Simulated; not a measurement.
Born–Oppenheimer molecular dynamics of CH₁₀ClNOSi (15 atoms, charge 0, multiplicity 1). It starts from a rough guess of a transition structure, not a stationary point.

Theory: UKS PBE0/STO-3G.

```yaml
ensemble: NVE (velocity Verlet)
time_step: 0.5 fs
steps_asked: 150
starting_velocities_drawn_for: 300 K
seed: 25390
```

Frames 2.5 fs apart, positions in Å.

Velocities at 10.0 fs (Å/ps):

```
Si 7.17 4.18 2.64
Cl -5.99 -1.64 -4.90
H -11.05 15.87 -16.21
H -5.60 -8.07 12.54
C 2.88 -7.31 3.48
H 8.87 81.25 13.49
O -3.71 2.50 5.49
H 9.59 4.48 26.62
N 0.12 -9.22 -1.95
H -2.05 4.00 -25.06
H -0.67 6.69 10.92
H -12.81 -8.76 -30.32
H 23.90 -22.80 10.63
H 31.29 6.59 -21.61
H -7.70 37.28 16.53
```

```xyz
15
Properties=species:S:1:pos:R:3 time_fs=10.0 energy_less_start_eV=-0.664 T=690
Si -0.599 -1.264 0.615
Cl 1.327 -0.501 1.747
H -0.753 -2.517 -0.103
H -1.139 -1.652 1.839
C -1.896 -0.013 -0.023
H 0.898 0.318 -0.928
O 0.469 -0.640 -1.051
H 1.805 0.985 0.662
N 1.538 1.485 -0.432
H -2.134 -0.127 -1.086
H -2.800 -0.131 0.566
H -1.538 0.985 0.142
H 1.222 -1.236 -1.084
H 2.458 1.734 -0.820
H 1.129 2.416 -0.174
15
Properties=species:S:1:pos:R:3 time_fs=12.5 energy_less_start_eV=-0.485 T=587
Si -0.581 -1.252 0.619
Cl 1.311 -0.505 1.735
H -0.766 -2.479 -0.142
H -1.153 -1.674 1.906
C -1.889 -0.034 -0.015
H 0.916 0.506 -0.890
O 0.457 -0.634 -1.034
H 1.792 1.030 0.619
N 1.542 1.463 -0.428
H -2.132 -0.123 -1.122
H -2.809 -0.115 0.590
H -1.562 0.996 0.071
H 1.307 -1.300 -1.062
H 2.526 1.744 -0.875
H 1.114 2.470 -0.151
15
Properties=species:S:1:pos:R:3 time_fs=15.0 energy_less_start_eV=-0.560 T=630
Si -0.563 -1.239 0.618
Cl 1.295 -0.510 1.722
H -0.754 -2.451 -0.167
H -1.138 -1.679 1.970
C -1.884 -0.054 -0.010
H 0.888 0.539 -0.872
O 0.450 -0.630 -1.013
H 1.740 1.078 0.466
N 1.557 1.458 -0.413
H -2.117 -0.144 -1.074
H -2.812 -0.101 0.590
H -1.572 1.031 0.021
H 1.302 -1.262 -1.040
H 2.480 1.709 -0.888
H 1.128 2.388 -0.188
15
Properties=species:S:1:pos:R:3 time_fs=17.5 energy_less_start_eV=-0.937 T=852
Si -0.546 -1.226 0.616
Cl 1.279 -0.514 1.708
H -0.720 -2.438 -0.169
H -1.078 -1.653 1.959
C -1.879 -0.063 -0.003
H 0.820 0.383 -0.885
O 0.447 -0.625 -0.987
H 1.741 1.004 0.518
N 1.575 1.468 -0.409
H -2.111 -0.212 -1.025
H -2.801 -0.096 0.568
H -1.585 1.010 0.001
H 1.237 -1.149 -1.017
H 2.404 1.645 -0.891
H 1.110 2.313 -0.246
15
Properties=species:S:1:pos:R:3 time_fs=20.0 energy_less_start_eV=-0.573 T=640
Si -0.532 -1.213 0.613
Cl 1.263 -0.519 1.694
H -0.662 -2.440 -0.149
H -0.996 -1.612 1.893
C -1.873 -0.063 0.008
H 0.789 0.266 -0.889
O 0.432 -0.620 -0.958
H 1.766 0.913 0.616
N 1.586 1.468 -0.405
H -2.122 -0.323 -1.043
H -2.805 -0.109 0.558
H -1.591 0.961 0.003
H 1.313 -1.121 -1.009
H 2.477 1.614 -0.965
H 1.017 2.381 -0.286
15
Properties=species:S:1:pos:R:3 time_fs=22.5 energy_less_start_eV=-0.710 T=719
Si -0.520 -1.202 0.609
Cl 1.248 -0.524 1.681
H -0.585 -2.459 -0.111
H -0.940 -1.591 1.866
C -1.871 -0.065 0.015
H 0.857 0.433 -0.855
O 0.414 -0.630 -0.931
H 1.775 0.942 0.558
N 1.594 1.462 -0.395
H -2.123 -0.424 -1.033
H -2.819 -0.137 0.574
H -1.570 0.978 0.006
H 1.376 -1.118 -1.008
H 2.528 1.612 -0.997
H 0.998 2.396 -0.325
15
Properties=species:S:1:pos:R:3 time_fs=25.0 energy_less_start_eV=-0.374 T=519
Si -0.509 -1.191 0.600
Cl 1.236 -0.527 1.669
H -0.506 -2.494 -0.058
H -0.941 -1.605 1.926
C -1.874 -0.071 0.016
H 0.912 0.591 -0.810
O 0.407 -0.641 -0.907
H 1.780 1.025 0.482
N 1.605 1.461 -0.391
H -2.105 -0.469 -0.962
H -2.806 -0.166 0.598
H -1.551 1.013 -0.006
H 1.295 -1.081 -0.990
H 2.452 1.614 -0.929
H 1.079 2.309 -0.354
15
Properties=species:S:1:pos:R:3 time_fs=27.5 energy_less_start_eV=-0.525 T=607
Si -0.500 -1.185 0.592
Cl 1.228 -0.529 1.657
H -0.439 -2.536 0.010
H -0.978 -1.621 1.982
C -1.879 -0.074 0.020
H 0.886 0.550 -0.794
O 0.404 -0.638 -0.886
H 1.809 1.046 0.587
N 1.614 1.461 -0.398
H -2.097 -0.476 -0.936
H -2.767 -0.182 0.627
H -1.568 0.979 -0.037
H 1.246 -1.107 -0.965
H 2.447 1.627 -0.898
H 1.109 2.329 -0.351
15
Properties=species:S:1:pos:R:3 time_fs=30.0 energy_less_start_eV=-0.435 T=556
Si -0.495 -1.185 0.587
Cl 1.223 -0.529 1.649
H -0.384 -2.561 0.080
H -1.020 -1.610 1.956
C -1.882 -0.076 0.028
H 0.815 0.349 -0.797
O 0.399 -0.621 -0.869
H 1.823 1.065 0.683
N 1.618 1.456 -0.398
H -2.122 -0.465 -0.989
H -2.741 -0.184 0.674
H -1.604 0.935 -0.079
H 1.285 -1.210 -0.945
H 2.575 1.656 -0.945
H 1.087 2.442 -0.324
15
Properties=species:S:1:pos:R:3 time_fs=32.5 energy_less_start_eV=-0.531 T=611
Si -0.495 -1.190 0.589
Cl 1.223 -0.527 1.642
H -0.333 -2.558 0.128
H -1.057 -1.570 1.859
C -1.887 -0.087 0.029
H 0.812 0.254 -0.787
O 0.402 -0.614 -0.861
H 1.813 1.142 0.615
N 1.625 1.458 -0.394
H -2.168 -0.422 -1.010
H -2.737 -0.175 0.726
H -1.626 0.972 -0.119
H 1.216 -1.243 -0.927
H 2.591 1.665 -0.910
H 1.146 2.434 -0.300
15
Properties=species:S:1:pos:R:3 time_fs=35.0 energy_less_start_eV=-0.263 T=458
Si -0.501 -1.199 0.596
Cl 1.225 -0.525 1.638
H -0.282 -2.544 0.136
H -1.112 -1.529 1.789
C -1.895 -0.099 0.023
H 0.928 0.408 -0.758
O 0.406 -0.622 -0.860
H 1.818 1.220 0.529
N 1.635 1.468 -0.394
H -2.232 -0.365 -0.968
H -2.726 -0.154 0.748
H -1.644 1.002 -0.132
H 1.113 -1.240 -0.928
H 2.503 1.651 -0.802
H 1.240 2.357 -0.291
15
Properties=species:S:1:pos:R:3 time_fs=37.5 energy_less_start_eV=-0.640 T=673
Si -0.509 -1.209 0.601
Cl 1.230 -0.521 1.636
H -0.241 -2.547 0.112
H -1.198 -1.517 1.826
C -1.905 -0.101 0.015
H 1.008 0.497 -0.746
O 0.408 -0.621 -0.865
H 1.859 1.200 0.637
N 1.640 1.475 -0.401
H -2.328 -0.339 -0.945
H -2.708 -0.127 0.740
H -1.661 0.956 -0.104
H 1.156 -1.337 -0.967
H 2.580 1.646 -0.788
H 1.226 2.433 -0.295
```

Of the whole run (75 fs, mean temperature of the second half 589 K): The conserved energy stayed within 1.4 meV per atom of its start (net change -0.084 meV per atom), so the integration is sound. The system heated up, since it started high on the potential surface and ran downhill. A run of 0.075 ps of so small a system gives no equilibrium averages. The orbitals stay closed-shell, which can raise the energy where a bond breaks towards radicals; this wasn't checked here. Limits of this set-up: minimal basis.

The run took 13 min on 1 thread of Arm Neoverse V1, with other jobs on the host, peak memory 0.17 GiB.
